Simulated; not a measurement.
`O=[C](O)[GeH3]` + `O[SiH]1CN1` → `[GeH3][SiH]1CN1` + `O=C(O)O`  (formal exchange of groups at a Ge–C bond)

Computed with an electronic-structure code on PBE0-D4/def2-TZVP structures; ΔE is electronic, products minus reactants. CCSD(T)/CBS is the MP2 limit (def2-TZVPP, def2-QZVPP) plus CCSD(T) − MP2 in def2-TZVPP, frozen cores. Functionals use def2-TZVPP. B3LYP here is the variant with VWN-RPA as its local correlation; programs differ in this. For Ge outer-core shells are correlated without core-valence functions, which leaves a few kJ/mol of doubt a bond. Scalar relativity is left out up to krypton. One conformer a species, not always the lowest.

`O=[C](O)[GeH3]`:

Z-matrix (Å, degrees):
```
Ge
C 1 1.998
H 1 1.533 2 108.6
H 1 1.529 2 106.9 3 -120.1
H 1 1.533 2 108.7 3 119.6
O 2 1.345 1 111.9 3 -60.7
O 2 1.198 1 125.2 3 119.3
H 6 0.972 2 107.1 1 179.9
```

`O[SiH]1CN1`:

Cartesian coordinates in Å:
```
O 0.392 0.473 2.017
Si -0.344 -0.143 0.697
C -0.225 0.444 -1.025
N 0.590 -0.747 -0.578
H 1.267 0.846 1.886
H -1.562 -0.810 1.188
H 0.373 1.290 -1.358
H -1.058 0.239 -1.700
H 0.567 -1.591 -1.127
```

`[GeH3][SiH]1CN1`:

Z-matrix (Å, degrees):
```
Ge
Si 1 2.365
H 1 1.538 2 110.3
H 1 1.535 2 109.3 3 -119.9
H 1 1.538 2 110.9 3 119.9
C 2 1.838 1 124.5 3 104.2
N 2 1.737 1 115.8 3 160.8
H 2 1.487 1 116.2 3 -52.8
H 6 1.089 2 117.0 1 -155.8
H 6 1.087 2 123.3 1 -6.0
H 7 1.010 2 123.2 1 138.0
```

`O=C(O)O`:

Z-matrix (Å, degrees):
```
C
O 1 1.331
O 1 1.331 2 108.9
O 1 1.200 2 125.6 3 180.0
H 2 0.965 1 106.3 3 -180.0
H 3 0.965 1 106.3 2 -180.0
```

```
             level  ΔE (kJ/mol)  difference from CCSD(T)/CBS
            B2PLYP         67.9                          0.5
               PBE         45.2                        -22.2
             B3LYP         63.6                         -3.8
     HF/def2-TZVPP         63.5                         -3.9
SCS-MP2/def2-TZVPP         72.6                          5.2
   CCSD/def2-TZVPP         64.3                         -3.1
CCSD(T)/def2-TZVPP         63.8                         -3.6
     HF/def2-QZVPP         65.9                         -1.5
      HF/CBS(def2)         66.3                         -1.1
     MP2/CBS(def2)         73.9                          6.5
       CCSD(T)/CBS         67.4                            0
```

Largest T1 diagnostic among the species: 0.015.

CCSD(T)/CBS has its own doubt, a few kJ/mol and more with outer-core shells, so smaller differences from it don't rank the levels.

Wall-clock times of runs on species here (6 to 11 atoms): PBE0-D4/def2-TZVPP single point (4 runs), 1.4 to 3.6 s each on 2 to 4 threads; MP2/def2-QZVPP single point (4 runs), 8 to 25 s each on 2 to 4 threads; PBE0-D4/def2-TZVP relaxation (4 runs), 11 s to 2.2 min each on 2 to 4 threads; CCSD(T)/def2-TZVPP single point (4 runs), 24 s to 3 min each on 2 to 4 threads; PBE0-D4/def2-TZVP vibrational analysis (3 runs), 41 s to 2.2 min each on 2 threads. They ran on Arm Neoverse V1 or Arm Neoverse V2. The hosts were shared with other jobs. The program was a development build.
